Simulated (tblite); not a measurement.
Parent: `[CH2:1]=[CH:2][SiH2:3][C@H:4]([CH3:5])[Cl:6]` with C1–C2–Si3–C4 -133°, C2–Si3–C4–C5 58°, C4H9ClSi.

Structures optimised with GFN2-xTB, isolated species. One conformer each, not checked by frequencies here.

```tsv
coordinate of the parent	value
C1=C2	1.324 Å
C2–Si3	1.880 Å
Si3–C4	1.921 Å
C4–C5	1.515 Å
C4–Cl6	1.799 Å
C1–C2–Si3	125.0°
C2–Si3–C4	107.3°
Si3–C4–C5	114.5°
Si3–C4–Cl6	106.6°
C5–C4–Cl6	109.1°
```

**Question.** How does the shared frame change in `[CH2:1]=[CH:2][SiH2:3][C@@:4]([CH3:5])([Cl:6])[CH2:7][CH3:8]` with C1–C2–Si3–C4 -119°, C2–Si3–C4–C5 -176°, Si3–C4–C7–C8 -178°, C6H13ClSi? Atoms pair as C1 = C1, C2 = C2, Si3 = Si3, C4 = C4, C5 = C5, Cl6 = Cl6 (parent first).

**Answer.** 
```
    parent    relative  value in the relative  change
     C1=C2       C1=C2                1.324 Å   0.000
    C2–Si3      C2–Si3                1.879 Å  -0.001
    Si3–C4      Si3–C4                1.927 Å  +0.006
     C4–C5       C4–C5                1.517 Å  +0.002
    C4–Cl6      C4–Cl6                1.813 Å  +0.014
 C1–C2–Si3   C1–C2–Si3                 125.0°     0.0
 C2–Si3–C4   C2–Si3–C4                 108.1°    +0.8
 Si3–C4–C5   Si3–C4–C5                 112.3°    -2.2
Si3–C4–Cl6  Si3–C4–Cl6                 103.9°    -2.7
 C5–C4–Cl6   C5–C4–Cl6                 107.1°    -2.0
```

Of the parent's bonds, C4–Cl6 changes most (+0.014 Å). Bonds of the relative outside the shared frame: C4–C7 1.525, C7–C8 1.526 Å. Point group C1 → C1.

**Question.** How does the shared frame change in `[CH2:1]=[CH:2][SiH2:3][C@:4]([CH3:5])([Cl:6])[CH2:7][OH:8]` with C1–C2–Si3–C4 -118°, C2–Si3–C4–C5 56°, Si3–C4–C7–O8 176°, C4–C7–O8–H -54°, C5H11ClOSi? Atoms pair as C1 = C1, C2 = C2, Si3 = Si3, C4 = C4, C5 = C5, Cl6 = Cl6 (parent first).

**Answer.** 
```csv
parent,relative,value in the relative,change
C1=C2,C1=C2,1.324 Å,0.000
C2–Si3,C2–Si3,1.879 Å,-0.001
Si3–C4,Si3–C4,1.922 Å,+0.001
C4–C5,C4–C5,1.517 Å,+0.002
C4–Cl6,C4–Cl6,1.818 Å,+0.019
C1–C2–Si3,C1–C2–Si3,124.8°,-0.2
C2–Si3–C4,C2–Si3–C4,107.1°,-0.2
Si3–C4–C5,Si3–C4–C5,113.4°,-1.1
Si3–C4–Cl6,Si3–C4–Cl6,105.0°,-1.6
C5–C4–Cl6,C5–C4–Cl6,107.8°,-1.3
```

Of the parent's bonds, C4–Cl6 changes most (+0.019 Å). Bonds of the relative outside the shared frame: C4–C7 1.525, C7–O8 1.400 Å. Point group C1 → C1.

**Question.** How does the shared frame change in `[CH2:1]=[CH:2][SiH2:3][C@@:4]([CH3:5])([Cl:6])[CH2:7][F:8]` with C1–C2–Si3–C4 117°, C2–Si3–C4–C5 -58°, Si3–C4–C7–F8 56°, C5H10ClFSi? Atoms pair as C1 = C1, C2 = C2, Si3 = Si3, C4 = C4, C5 = C5, Cl6 = Cl6 (parent first).

**Answer.** 
```tsv
parent	relative	value in the relative	change
C1=C2	C1=C2	1.324 Å	0.000
C2–Si3	C2–Si3	1.879 Å	-0.001
Si3–C4	Si3–C4	1.931 Å	+0.010
C4–C5	C4–C5	1.517 Å	+0.002
C4–Cl6	C4–Cl6	1.800 Å	+0.001
C1–C2–Si3	C1–C2–Si3	124.6°	-0.4
C2–Si3–C4	C2–Si3–C4	106.3°	-1.0
Si3–C4–C5	Si3–C4–C5	113.1°	-1.4
Si3–C4–Cl6	Si3–C4–Cl6	106.4°	-0.2
C5–C4–Cl6	C5–C4–Cl6	108.6°	-0.5
```

Of the parent's bonds, Si3–C4 changes most (+0.010 Å). Bonds of the relative outside the shared frame: C4–C7 1.519, C7–F8 1.375 Å. Point group C1 → C1.

These are computed values.

Time and hardware: 4 timed runs behind this (GFN2-xTB geometry optimisation; inputs of 15 to 21 atoms) took 0.45 to 0.87 s of wall time each, on one thread of various Arm Neoverse processors. The hosts were shared with other jobs.
